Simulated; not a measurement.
Isoelectronic series with 6 electrons, all held in the configuration [He] 2s2 2p2, which need not be the ground one along the series. Method: scalar-relativistic Kohn-Sham, SCAN, spin-polarised, spherical densities, finite nucleus; open shells are filled with parallel spins first (spin-orbit coupling, left out, can overturn this in heavy ions); meta-GGA in the generalised Kohn-Sham scheme; Fermi nuclear charge, rms radius of each element as measured or else 0.836 A^(1/3) + 0.57 fm; computed with a radial shooting solver on a logarithmic mesh with Libxc functionals. Total energies (hartree) and mean radii <r> (bohr):

| ion | E (hartree) | 2p up | 2s down | 2s up |
|---|---|---|---|---|
| S10+ | -336.10454 | 0.3774 | 0.4341 | 0.4282 |
| Sc15+ | -599.51227 | 0.2730 | 0.3172 | 0.3141 |
| Fe20+ | -940.41314 | 0.2136 | 0.2494 | 0.2475 |
| Ga25+ | -1360.22505 | 0.1753 | 0.2050 | 0.2037 |
| Sb45+ | -3870.78687 | 0.1010 | 0.1173 | 0.1169 |
| Ba50+ | -4720.9713 | 0.09098 | 0.1053 | 0.1049 |
| Pm55+ | -5668.1454 | 0.08268 | 0.09518 | 0.09490 |
| Dy60+ | -6717.5843 | 0.07565 | 0.08657 | 0.08634 |
| Lu65+ | -7875.6786 | 0.06961 | 0.07910 | 0.07891 |
| Os70+ | -9150.0698 | 0.06437 | 0.07254 | 0.07238 |
| Tl75+ | -10549.8436 | 0.05976 | 0.06670 | 0.06657 |
| Pa85+ | -13772.1168 | 0.05203 | 0.05670 | 0.05661 |
| Cm90+ | -15624.9158 | 0.04875 | 0.05234 | 0.05226 |
| Md95+ | -17665.6909 | 0.04578 | 0.04830 | 0.04824 |
| Sg100+ | -19920.9943 | 0.04307 | 0.04454 | 0.04449 |

Cost: 15 timed runs behind this needed 0.1 to 0.19 s of wall time each (median 0.11 s), on one thread (processor not recorded).
